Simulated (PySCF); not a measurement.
**29Si chemical shifts**

[PySCF 2.14: shieldings: GIAO PBE0/pcSseg-1; geometry: GFN2-xTB; gas phase; one computed conformer; averaged over atoms made equivalent by symmetry, fast rotation or ring inversion; relativity neglected]

Shieldings were converted by a linear fit to measured shifts: 29Si (scatter 8.9 ppm rms, 25.8 ppm with the 6 outliers that the fit left out vs TMS, solution or neat liquid). Occasional misses reach two or three times the rms, and more in compound classes unlike the fitted ones.

(1) Give the 29Si shifts of `C[SiH2][Si@@H](C)CCl`, `CC(C)[Si@@H](S)N[SiH2]N`, `CC[Si@@H](NC)S[SiH2]N`, `C[SiH2][C@@H](C)[SiH2]Cl`, `C[SiH2]S[Si@@H](N)N(C)C`.

(2) Order these by 29Si shift, lowest first.
A. Cn1nc([SiH3])c(C#N)n1
B. CN1[SiH2]CC[SiH2]1
C. C#C[SiH2]CC

Answers

(1) 
```
                                                    compound                        environment  δ (ppm)
              [CH3:1][SiH2:2][Si@@H:3]([CH3:4])[CH2:5][Cl:6]  Si3: silicon bonded to 2 C, Si, H    -36.4
              [CH3:1][SiH2:2][Si@@H:3]([CH3:4])[CH2:5][Cl:6]  Si2: silicon bonded to C, Si, 2 H    -73.8
[CH3:1][CH:2]([CH3:3])[Si@@H:4]([SH:5])[NH:6][SiH2:7][NH2:8]  Si4: silicon bonded to C, N, S, H     -9.6
[CH3:1][CH:2]([CH3:3])[Si@@H:4]([SH:5])[NH:6][SiH2:7][NH2:8]    Si7: silicon bonded to 2 N, 2 H    -39.4
  [CH3:1][CH2:2][Si@@H:3]([NH:4][CH3:5])[S:6][SiH2:7][NH2:8]  Si3: silicon bonded to C, N, S, H     -9.9
  [CH3:1][CH2:2][Si@@H:3]([NH:4][CH3:5])[S:6][SiH2:7][NH2:8]   Si7: silicon bonded to N, S, 2 H    -24.7
              [CH3:1][SiH2:2][C@@H:3]([CH3:4])[SiH2:5][Cl:6]  Si5: silicon bonded to C, Cl, 2 H    -15.0
              [CH3:1][SiH2:2][C@@H:3]([CH3:4])[SiH2:5][Cl:6]    Si2: silicon bonded to 2 C, 2 H    -37.4
 [CH3:1][SiH2:2][S:3][Si@@H:4]([NH2:5])[N:6]([CH3:7])[CH3:8]   Si4: silicon bonded to 2 N, S, H    -22.1
 [CH3:1][SiH2:2][S:3][Si@@H:4]([NH2:5])[N:6]([CH3:7])[CH3:8]   Si2: silicon bonded to C, S, 2 H    -34.6
```

(2) A (-76.2 ppm, silicon bonded to C, 3 H), C (-58.4 ppm, silicon bonded to 2 C, 2 H), B (-20.8 ppm, silicon bonded to C, N, 2 H, in a 5-membered ring).

Time and hardware: 8 timed runs behind this (PBE0/pcSseg-1 NMR shielding; inputs of 13 to 22 atoms) needed 15 s to 3.1 min of wall time each (median 30 s), on one thread of various Arm Neoverse and Intel Xeon processors. The hosts were shared with other jobs, which can slow a run.
